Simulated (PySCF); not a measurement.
Isomers of C7H10OSSi, mass 170.022 u with the commonest isotopes. Method used: PBE0/pcSseg-1 in PySCF (dipole) on a GFN2-xTB geometry, gas phase. One conformer each, none proved a minimum here; rigid rotors.

Problem. Order these by radius of gyration √(Σ m r²/M), smallest first.
A. `[CH3:1][C:2](=[O:3])[CH2:4][SiH2:5][c:6]1[cH:7][cH:8][cH:9][s:10]1` with C1–C2–C4–Si5 -97°, C2–C4–Si5–C6 177°, C4–Si5–C6–C7 3°
B. `[CH2:1]=[C:2]1[CH:3]=[CH:4]/[C:5]1=[CH:6]/[S:7][SiH2:8][O:9][CH3:10]` with C5–C6–S7–Si8 -179°, C6–S7–Si8–O9 43°, S7–Si8–O9–C10 53°
C. `[SiH3:1][CH2:2][O:3][c:4]1[cH:5][cH:6][cH:7][cH:8][c:9]1[SH:10]` with Si1–C2–O3–C4 180°, C2–O3–C4–C5 0°, C8–C9–S10–H 180°

Solution. C (2.591 Å), B (2.674 Å), A (2.808 Å).

Problem. Order these by dipole moment, smallest first.
A. `[CH3:1][C:2](=[O:3])[CH2:4][SiH2:5][c:6]1[cH:7][cH:8][cH:9][s:10]1` with C1–C2–C4–Si5 -97°, C2–C4–Si5–C6 177°, C4–Si5–C6–C7 3°
B. `[SiH3:1][CH2:2][O:3][c:4]1[cH:5][cH:6][cH:7][cH:8][c:9]1[SH:10]` with Si1–C2–O3–C4 180°, C2–O3–C4–C5 0°, C8–C9–S10–H 180°
C. `[CH2:1]=[C:2]1[CH:3]=[CH:4]/[C:5]1=[CH:6]/[S:7][SiH2:8][O:9][CH3:10]` with C5–C6–S7–Si8 -179°, C6–S7–Si8–O9 43°, S7–Si8–O9–C10 53°

Solution. C (1.63 D), B (2.75 D), A (3.44 D).

Problem. Order these by rotational constant B, smallest first.
A. `[CH3:1][C:2](=[O:3])[CH2:4][SiH2:5][c:6]1[cH:7][cH:8][cH:9][s:10]1` with C1–C2–C4–Si5 -97°, C2–C4–Si5–C6 177°, C4–Si5–C6–C7 3°
B. `[SiH3:1][CH2:2][O:3][c:4]1[cH:5][cH:6][cH:7][cH:8][c:9]1[SH:10]` with Si1–C2–O3–C4 180°, C2–O3–C4–C5 0°, C8–C9–S10–H 180°
C. `[CH2:1]=[C:2]1[CH:3]=[CH:4]/[C:5]1=[CH:6]/[S:7][SiH2:8][O:9][CH3:10]` with C5–C6–S7–Si8 -179°, C6–S7–Si8–O9 43°, S7–Si8–O9–C10 53°

Solution. A (416.0 MHz), C (495.4 MHz), B (614.1 MHz).

```
                SMILES  point group  Ia (u·Å²)  Ib (u·Å²)  Ic (u·Å²)      κ  μa (D)  μb (D)  μc (D)
  CC(=O)C[SiH2]c1cccs1           C1     177.41    1214.94    1288.99  -0.98    1.94    1.90    2.11
C=C1C=C/C1=C/S[SiH2]OC           C1     249.71    1020.13    1161.13  -0.92    0.47    1.40    0.68
     [SiH3]COc1ccccc1S           Cs     323.27     822.96    1137.26  -0.70    1.61    2.22    0.00
```

Run times: 3 timed runs behind this (PBE0/pcSseg-1 NMR shielding; inputs of 20 atoms) took 93 s to 1.8 min of wall time each, on one thread of Arm Neoverse N1. The hosts were shared with other jobs, which can slow a run.
